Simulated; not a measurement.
Values are calculated unless marked as measured or tabulated.
Species: Cn. Configuration: [Rn] 5f14 6d10 7s2 (a chosen configuration; the ground configuration is not known).

Level of theory: non-relativistic Kohn-Sham, B86b exchange with PBE correlation, spin-polarised, spherical densities, point nucleus; relativity is left out, which matters for an element this heavy (a radial shooting solver on a logarithmic mesh with Libxc functionals).

Energy parts (eV):
total: -1114165.35
kinetic: 1113982.95
electron-nucleus: -2640904.86
Hartree: 429147.83
exchange-correlation: -16391.26

Orbitals (lengths in bohr, moments of r in powers of bohr):
orbital  occ.  eigenvalue (eV)       <r^4>
1s          2        -151144.8   1.482e-07
2s          2        -27286.76  0.00002247
2p          6        -26570.05  0.00001377
3s          2        -7349.267   0.0006802
3p          6        -6983.138   0.0005786
3d         10        -6298.547   0.0003547
4s          2        -2070.081     0.01143
4p          6        -1889.474     0.01129
4d         10        -1549.790     0.01064
4f         14        -1070.910    0.008528
5s          2        -503.4078      0.1615
5p          6        -424.2593      0.1810
5d         10        -280.2864      0.2365
5f         14         -95.9104      0.4666
6s          2         -78.6413       3.216
6p          6         -52.5784       4.672
6d         10         -12.3351       17.98
7s          2          -4.8769       283.2
7p          0          -1.3994        1391

The highest occupied level is 7s at -4.877 eV. The electron density at the nucleus is 1.021e+06 e/bohr^3. Summed over all electrons, <r^2> = 89.41 bohr^2, which gives a Langevin (diamagnetic) susceptibility term of -70.8 x 10^-6 cm^3/mol. Virial ratio -V/T = 2.00016.

Cost: the run behind this took 0.41 s of wall time on one thread of Arm Neoverse N1. The host was shared with other jobs.
